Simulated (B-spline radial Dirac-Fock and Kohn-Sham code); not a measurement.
# Cm⁵⁶⁺: L3-M23M23 lines in intermediate coupling

System: the Cm⁵⁶⁺ ion, configuration 1s2 2s2 2p6 3s2 3p6 3d10 4s2 4p6 4d4.

The run's input, task.json:

```json
{"items": [{
  "Z": 96,
  "q": 56,
  "cfg": [[1, 0, 2], [2, 0, 2], [2, 1, 6], [3, 0, 2], [3, 1, 6], [3, 2, 10], [4, 0, 2], [4, 1, 6], [4, 2, 4]],
  "A": 247,
  "rrms": 5.8153,
  "do": ["binding", "quiet", "double"]
}]}
```

Run with: `python xray_run.py task.json out`

Level of theory: relaxed Dirac-Fock hole states (ΔSCF) with Breit and QED corrections and a finite nucleus; a B-spline atomic structure program. The two-hole levels come from diagonalising the Coulomb interaction among the jj configurations; intensities are independent-particle Coulomb rates. Kinetic energies are from the vacuum level. Correlation and solid-state effects are left out. Open outer shells are spectators and are not coupled to the holes.

```csv
kinetic energy (eV),J,leading jj holes (weight),leading LS term (weight),intensity (%)
3982.0,0,M2M2 (1.00),³P0 (0.66),0.0
5132.5,2,M2M3 (1.00),¹D2 (0.67),33.2
5145.7,1,M2M3 (1.00),³P1 (1.00),14.6
6255.6,0,M3M3 (1.00),¹S0 (0.66),12.4
6282.0,2,M3M3 (1.00),³P2 (0.67),39.9
```

The strongest line, by its leading LS label ³P2, lies at 6282.0 eV. The mean weight of the leading component is 1.00 in jj and 0.73 in LS coupling, so jj labels describe these levels better.

Values without a named source are computed, but for edge energies of neutral atoms, which are taken from tables.
